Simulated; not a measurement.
C6H13N2, charge -1, singlet, geometry from GFN2-xTB (a state made from the parent by changing its charge) (a gas-phase anion, which may not be bound at this level); the program with BLYP-D4/STO-3G.

The input:
Input:
```yaml
crystal:
  periodic: [false, false, false]
  atoms:
    - {symbol: C, position_ang: [2.74901732, 0.20059176, 0.47162256]}
    - {symbol: C, position_ang: [1.37774268, 0.30187835, -0.19698174]}
    - {symbol: N, position_ang: [1.43394256, 0.84588122, -1.38567019]}
    - {symbol: N, position_ang: [0.42742750, -0.18797426, 0.57377218]}
    - {symbol: C, position_ang: [-0.95517514, -0.23427438, 0.19940476]}
    - {symbol: C, position_ang: [-1.23936253, -1.11618671, -1.04288859]}
    - {symbol: C, position_ang: [-1.68995621, -0.88282262, 1.39404339]}
    - {symbol: C, position_ang: [-1.59192643, 1.16107376, -0.02318718]}
    - {symbol: H, position_ang: [3.24721346, 1.16939265, 0.45257520]}
    - {symbol: H, position_ang: [3.37421879, -0.51099719, -0.06899904]}
    - {symbol: H, position_ang: [2.62929872, -0.13432790, 1.49938523]}
    - {symbol: H, position_ang: [0.51490875, 0.90487194, -1.83189238]}
    - {symbol: H, position_ang: [-0.74286950, -0.70879924, -1.91961954]}
    - {symbol: H, position_ang: [-0.84751480, -2.11733855, -0.87003258]}
    - {symbol: H, position_ang: [-2.31175744, -1.18233958, -1.24188820]}
    - {symbol: H, position_ang: [-1.52967732, -0.28320210, 2.28691874]}
    - {symbol: H, position_ang: [-2.76178115, -0.96483134, 1.20403838]}
    - {symbol: H, position_ang: [-1.28175581, -1.87421361, 1.57561228]}
    - {symbol: H, position_ang: [-1.11246292, 1.66920956, -0.85564952]}
    - {symbol: H, position_ang: [-2.66195125, 1.07727425, -0.22825414]}
    - {symbol: H, position_ang: [-1.44749812, 1.76839117, 0.86901238]}
basis:
  gaussian:
    orbitals: STO-3G
hamiltonian:
  xc: blyp
  dispersion: d4
total_charge: -1
```

Output, abridged:

```
Functional definition: BLYP
755 factors; integrals over basis functions are off by at most 3.1e-5 eV
mean field evaluation 1: about -9283.4290 eV, gradient 3.6e1 eV
mean field evaluation 2: about -9269.6906 eV, gradient 7.6e1 eV
mean field evaluation 4: about -9287.3306 eV, gradient 3.8e0 eV
mean field evaluation 8: about -9287.1445 eV, gradient 6.7e-2 eV
mean field evaluation 16: about -9287.1445 eV, gradient 2.7e-5 eV
mean field -9287.14448848 eV, -341.2962648991 hartree, gradient 2.7e-5 eV, S^2 0.000000; 0 other end points of the search recorded, 0 dependent functions left out
reference -9287.14481867 eV, -341.2962770332 hartree; 32, 32 occupied and 21, 21 virtual orbitals, 755 factors
Total energy: -9288.37973426 eV, -341.3416593442 hartree
```
